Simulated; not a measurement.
One change: `O=C(S)[TeH]` becomes `NC(=O)S`.

PBE0-D4/def2-TZVP geometries, multiplicity 1. Each molecule was computed in one conformer, which needn't be the lowest.

Elements past krypton have def2 core potentials.

```
                                                                                  property  `O=C(S)[TeH]`
                                                       LUMO energy (B3LYP/def2-TZVPP) / eV          -2.01
                                            size of the dipole moment (PBE/def2-TZVPP) / D           2.27
                                            zero-point energy (PBE0-D4/def2-TZVP) / kJ/mol           65.7
ideal-gas entropy at 298 K and 1 bar (rigid rotor, harmonic PBE0-D4/def2-TZVP) / J/(mol·K)            332
                                                       HOMO energy (B3LYP/def2-TZVPP) / eV          -6.73
                                        size of the dipole moment (ωB97M-V/def2-TZVPP) / D           2.47
```

Q: Give the same properties after the change, and the shifts. (Best estimate.)

A: Computed: 
```tsv
property	`NC(=O)S`	shift
LUMO energy (B3LYP/def2-TZVPP) / eV	-0.38	1.63
size of the dipole moment (PBE/def2-TZVPP) / D	4.19	1.92
zero-point energy (PBE0-D4/def2-TZVP) / kJ/mol	119.7	54.0
ideal-gas entropy at 298 K and 1 bar (rigid rotor, harmonic PBE0-D4/def2-TZVP) / J/(mol·K)	296	-36
HOMO energy (B3LYP/def2-TZVPP) / eV	-7.50	-0.77
size of the dipole moment (ωB97M-V/def2-TZVPP) / D	4.31	1.84
```

With PBE0 the HOMO falls by 0.79 eV and the LUMO rises by 1.73 eV, so the gap widens by about 2.52 eV. PBE moves the HOMO by -0.52 eV and ωB97M-V by -0.94 eV. The zero-point energy changes by 54.0 kJ/mol with +3 modes. Dipoles are sizes alone; their direction can turn.

B3LYP here is the variant with VWN-RPA as its local correlation; programs differ in this.

Spin–orbit coupling is left out; it splits and shifts lone-pair levels of the heavy atoms by tenths of an eV.

Positive LUMOs are unbound, so they and the gaps depend on the basis.

Wall-clock times of runs on species here (6 to 7 atoms): PBE0-D4/def2-TZVPP single point (2 runs), 1.3 to 2.1 s each; B97M-V/def2-TZVPP single point (2 runs), 3.8 to 6.5 s each; wB97M-V/def2-TZVPP single point (2 runs), 4.8 to 7 s each; PBE0-D4/def2-TZVP relaxation (2 runs), 18 to 20 s each; PBE0-D4/def2-TZVP vibrational analysis (2 runs), 45 to 62 s each. They ran on 2 threads of AMD EPYC 9R45 or Arm Neoverse V2. The hosts were shared, and the program was a development build.
